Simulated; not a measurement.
Reactions of AlBH6OSi, SMILES `OB[SiH2][AlH2]`.

Computed with an electronic-structure code on PBE0-D4/def2-TZVP structures; ΔE is electronic, products minus reactants. CCSD(T)/CBS adds triple-zeta CCSD(T) − MP2 to the extrapolated MP2 energy (def2 sets, frozen cores). This one scheme is used for every species. DFT in def2-TZVPP. For Br, Ge outer-core shells are correlated without core-valence functions, which leaves a few kJ/mol of doubt a bond. Scalar relativity is left out up to krypton. Each species was taken in one conformer, which may not be the lowest. Close contacts that the SMILES don't draw, and that count in the energies: Br···B 2.47 Å in `CBCBr`.

```json
{"reaction": "`OB[SiH2][AlH2]` + `O[SiH2][AlH2]` → `[AlH2][O][SiH2][AlH2]` + `OB[SiH3]`", "CCSD(T)/CBS(def2) (kJ/mol)": "-150"}
{"reaction": "`OB[SiH2][AlH2]` + CH₃SH → `CSBO` + `[AlH2][SiH3]`", "CCSD(T)/CBS(def2) (kJ/mol)": "-89"}
{"reaction": "`OB[SiH2][AlH2]` + `CC(C)(C)OC=O` → `CC(C)(C)[O][AlH2]` + `O=C[SiH2]BO`", "CCSD(T)/CBS(def2) (kJ/mol)": "?"}
{"reaction": "`OB[SiH2][AlH2]` + `BO[C](=O)[GeH3]` → `BOB[SiH2][AlH2]` + `O=[C](O)[GeH3]`", "CCSD(T)/CBS(def2) (kJ/mol)": "-5"}
{"reaction": "`OB[SiH2][AlH2]` + `N=C(F)C=O` → `O=C[SiH2]BO` + `N=[C](F)[AlH2]`", "CCSD(T)/CBS(def2) (kJ/mol)": "-1"}
{"reaction": "`OB[SiH2][AlH2]` + H₂ → `[AlH2][SiH3]` + `BO`", "CCSD(T)/CBS(def2) (kJ/mol)": "-34"}
{"reaction": "`OB[SiH2][AlH2]` + `F[SiH2]N[SiH3]` → `OB[SiH2][SiH2]F` + `[AlH2][NH][SiH3]`", "CCSD(T)/CBS(def2) (kJ/mol)": "-19"}
{"reaction": "`OB[SiH2][AlH2]` + `CSSC` → `CS[SiH2]BO` + `C[S][AlH2]`", "CCSD(T)/CBS(def2) (kJ/mol)": "?"}
{"reaction": "`OB[SiH2][AlH2]` + `CBCBr` → `OBCBr` + `CB[SiH2][AlH2]`", "CCSD(T)/CBS(def2) (kJ/mol)": "?"}
{"reaction": "`OB[SiH2][AlH2]` + NH₃ → `NBO` + `[AlH2][SiH3]`", "CCSD(T)/CBS(def2) (kJ/mol)": "-130"}
```

**Question.** Fill in the missing values. (Best estimate.)

**Answer.** Computed: `OB[SiH2][AlH2]` + `CC(C)(C)OC=O` → `CC(C)(C)[O][AlH2]` + `O=C[SiH2]BO`: -89.3 kJ/mol; `OB[SiH2][AlH2]` + `CSSC` → `CS[SiH2]BO` + `C[S][AlH2]`: -170.1 kJ/mol; `OB[SiH2][AlH2]` + `CBCBr` → `OBCBr` + `CB[SiH2][AlH2]`: -0.4 kJ/mol.

Largest T1 diagnostic: 0.017, for `BOB[SiH2][AlH2]`.

Wall-clock times of runs on species here (2 to 17 atoms): PBE0-D4/def2-TZVPP single point (28 runs), 0.05 to 11 s each on 2 to 4 threads, plus one NVIDIA H100 GPU for 2 of the runs; PBE0-D4/def2-TZVP vibrational analysis (22 runs), 0.15 s to 9.3 min each on 2 to 4 threads, plus one NVIDIA H100 GPU for one of the runs. They ran on various AMD EPYC, Arm Neoverse and Intel Xeon processors (where recorded). Some hosts and some GPUs were shared, so the times are rough. The program was a development build.
